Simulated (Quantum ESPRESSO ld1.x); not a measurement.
Species: U26+. Configuration: [Kr] 4d10 4f14 5s2 5p4 (the NIST ground configuration). All-electron calculation, scalar-relativistic Kohn-Sham, LDA (Slater exchange, Perdew-Zunger correlation), spin-polarised, spherical densities, point nucleus; open shells are filled with parallel spins first. Program: ld1.x of Quantum ESPRESSO 7.5.

Normalised radial functions P(r) = r R(r), r in bohr:

```
   r/bohr * 5s down (the largest magnitude, 1.55, reaches the edge; | marks zero)
0.0009249                             |  *
 0.001195                             |  *
 0.001556                             |   *
 0.002026                             |   *
 0.002638                             |    *
 0.003407                             |    *
 0.004437                             |    *
 0.005777                             |    *
 0.007523                             |    *
 0.009718                             |   *
  0.01265                             | *
  0.01648                            *|
  0.02146                         *   |
  0.02771                      *      |
  0.03609                     *       |
  0.04699                      *      |
  0.06119                            *|
  0.07904                             |     *
   0.1029                             |           *
    0.134                             |        *
   0.1745                          *  |
   0.2272              *              |
   0.2935               *             |
   0.3822                             |  *
   0.4977                             |                     *
    0.648                             |                          *
   0.8371                             |                 *
     1.09                             |     *
    1.419                             |*
    1.848                             *
```

5s down: eigenvalue -903.69 eV, 4 radial nodes at r = 0.0154, 0.0634, 0.164, 0.370 bohr, <r> = 0.625 bohr, 90 % of the charge inside 0.873 bohr.

Run time: the calculation behind this took 0.8 s on one thread (processor not recorded).
